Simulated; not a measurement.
`[F][SnH2][GeH3]` + `FC(F)(F)Cl` → `[F][SnH2][C](F)(F)F` + `[Cl][GeH3]`  (formal exchange of groups at the Sn–Ge bond)

Calculated with an electronic-structure code (gas phase, PBE0-D4/def2-TZVP geometries, no zero-point term in ΔE). CCSD(T)/CBS is the MP2 limit (def2-TZVPP, def2-QZVPP) plus CCSD(T) − MP2 in def2-TZVPP, frozen cores. Functionals use def2-TZVPP. Elements past krypton have def2 core potentials. For Ge, Sn outer-core shells are correlated without core-valence functions, which leaves a few kJ/mol of doubt a bond. Scalar relativity is left out up to krypton.

| level | ΔE (kJ/mol) |
| --- | --- |
| LDA (SPW92) | -23.6 |
| BLYP-D4 | -49.7 |
| ωB97X-V | -48.4 |
| PBE-QIDH | -41.8 |
| revPBE | -42.9 |
| r2SCAN | -41.0 |
| MP2/def2-QZVPP | -45.8 |
| MP2/CBS(def2) | -44.5 |

**Question.** What does CCSD(T)/CBS give? (An estimate is asked.)

**Answer.** Computed: -45.0 kJ/mol. The listed levels differ from it by 21.4, -4.7, -3.4, 3.2, 2.1, 4.0, -0.8, 0.5 kJ/mol.

**Question.** What do rigid-rotor, harmonic-oscillator terms from PBE0-D4/def2-TZVP frequencies (298.15 K, 1 bar) make of the CCSD(T)/CBS value? (Estimate.)

**Answer.** The program gave: ΔZPE = -0.5 kJ/mol, ΔH = -44.8 kJ/mol, ΔS = 3 J/(mol·K), ΔG = -45.7 kJ/mol. Modes under 50 cm⁻¹ make the entropy rough.

Largest T1 diagnostic among the species: 0.014.

In def2-TZVPP, CCSD(T) changes the Hartree–Fock value by +10.2 kJ/mol (the triples alone add +1.1 kJ/mol) and MP2 changes it by +10.7 kJ/mol. At CCSD(T), def2-SVP lies +12.2 kJ/mol from the extrapolated value and def2-TZVPP −2.8 kJ/mol.

CCSD(T)/CBS has its own doubt, a few kJ/mol and more with outer-core shells, so smaller differences from it don't rank the levels.

Wall-clock times of runs on species here (5 to 8 atoms): BLYP-D4/def2-TZVPP single point (4 runs), 0.8 to 2.6 s each on 2 to 4 threads; PBE0-D4/def2-TZVP vibrational analysis (4 runs), 14 to 55 s each on 2 to 4 threads, plus one NVIDIA H100 GPU for one of the runs. They ran on AMD EPYC 7R13 or Intel Xeon 6975P-C (where recorded). Some hosts and some GPUs were shared, so the times are rough. The program was a development build.
